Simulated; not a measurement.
The numbers below are computed, except where a source is named.
Task: The rutherfordium ion Rf4+ is in [Rn] 5f14. Code: a radial shooting solver on a logarithmic mesh with Libxc functionals. Model: scalar-relativistic Kohn-Sham, LDA (Slater exchange, Perdew-Wang correlation), spin-polarised, spherical densities, finite nucleus; Fermi nuclear charge, rms radius of each element as measured or else 0.836 A^(1/3) + 0.57 fm. Open shells are filled with parallel spins first. One electron is removed from 5f, 5d, 6s, 6p in turn, with full relaxation. Which removal costs least, and what does each cost?

Result: 5f 65.918 eV; 6p 79.082 eV; 6s 124.70 eV; 5d 218.91 eV. The 5f electron leaves first.

Cost: 5 timed runs behind this needed 0.41 to 0.44 s of wall time each (median 0.43 s), on one thread (processor not recorded).
